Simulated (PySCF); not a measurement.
Compound: methyl divinyl acetylene, C7H8.
Structure used (PBE0-D3(BJ)/def2-SVP), in Å, numbered top down from 1:
```xyz
15
C7H8 angstrom
C      3.4541    0.3471    0.1273
C      2.5176   -0.3690   -0.5160
C      1.1174   -0.1938   -0.3638
C     -0.0880   -0.0517   -0.2433
C     -1.5055    0.0727   -0.1281
C     -2.0557    1.1061    0.5360
C     -2.3262   -1.0039   -0.7854
H      4.5167    0.1569   -0.0389
H      3.1819    1.1363    0.8322
H      2.8314   -1.1534   -1.2154
H     -3.1409    1.2012    0.6226
H     -1.4358    1.8735    1.0034
H     -3.4009   -0.8210   -0.6493
H     -2.1104   -1.0522   -1.8641
H     -2.0800   -1.9910   -0.3641
```

Level: PBE0/def2-SVPD in PySCF, non-relativistic, on one gas-phase PBE0-D3(BJ)/def2-SVP geometry that isn't relaxed in the solvent. The solvent is an IEF-PCM continuum (van der Waals radii × 1.2). Specific hydrogen bonds and non-electrostatic terms are outside this model.

Gas phase at PBE0/def2-SVPD: HOMO -6.46 eV, LUMO -1.44 eV, dipole 0.26 D.

Problem. What does the continuum do to the energy, the frontier levels and the dipole at PBE0/def2-SVPD in methanol and acetonitrile?

Solution. 
| solvent | ε | E(solvent) − E(gas) (kJ/mol) | polarisation term (kJ/mol) | distortion of the solute (kJ/mol) | HOMO (eV) | LUMO (eV) | dipole (D) |
| --- | --- | --- | --- | --- | --- | --- | --- |
| methanol | 32.61 | -14.06 | -16.17 | 2.11 | -6.57 | -1.51 | 0.30 |
| acetonitrile | 35.69 | -14.13 | -16.25 | 2.12 | -6.57 | -1.51 | 0.30 |

Polarisation term: ½ Σ q·V over the induced surface charges. Distortion: the rise of the solute's own energy as its density leaves the gas-phase optimum. From methanol to acetonitrile the lowering changes by a factor 1.00, Onsager's factor (ε − 1)/(2ε + 1) by 1.00 and ε itself by 1.1.

Problem. How does the static polarisability (PBE0/def2-SVPD, frozen core, with the continuum's full static response) change?

Solution. 
```csv
medium,isotropic (au),principal values (au),⟨r²⟩ of the electrons (bohr²)
gas,97.9,"54.7, 83.3, 155.6",1165.9
methanol,134.7,"75.5, 115.2, 213.3",1163.1
acetonitrile,134.9,"75.7, 115.4, 213.5",1163.1
```

The isotropic value in acetonitrile is 1.38 times the gas-phase one; no cavity-field correction is applied. ⟨r²⟩ is taken about the centre of nuclear charge.

Time and hardware: 3 timed runs behind this (TDDFT PBE0/def2-SVPD; inputs of 15 atoms) took 66 to 83 s of wall time each, on one thread (processor not recorded).
